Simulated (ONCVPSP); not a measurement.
## krypton (Kr): excitation energies, all-electron against ONCV

ONCVPSP 4.0.1 input, shortened (lines: element, Z, core and valence counts, functional; n l f; lmax; l rc ep ncon nbas qcut; lloc lpopt rc5 dvloc0; l nproj debl; icmod fcfact rcfact), LDA (Perdew-Zunger), scalar-relativistic:

```
  Kr 36.00    6    2        3      upf
    1    0    2.00
    2    0    2.00
    2    1    6.00
    3    0    2.00
    3    1    6.00
    3    2   10.00
    4    0    2.00
    4    1    5.00
    2
    0    1.45    0.00    3    7    5.70
    1    1.55    0.00    4    8    5.50
    2    1.60    0.02    4    9    5.20
    4    5    1.40    3.00
    0    3    1.40
    1    2    2.80
    2    2    3.70
    1    0.25    0.00
```

Energies are relative to the spin-unpolarised reference configuration 4s2 4p5; without spin polarisation the order of configurations can differ from experiment.

```
valence configuration  charge  ΔE all-electron (eV)  error AE − PS (meV)
              4s2 4p6       0               -14.436                 +2.5
              4s2 4p4      +2                25.337                 -6.0
              4s2 4p3      +3                62.611                  -19
            4s2 4p5.5    +0.5                -8.507                 +1.5
```

Time and hardware: the ONCVPSP run behind this took 3.8 s (wall time) on one thread (processor not recorded).
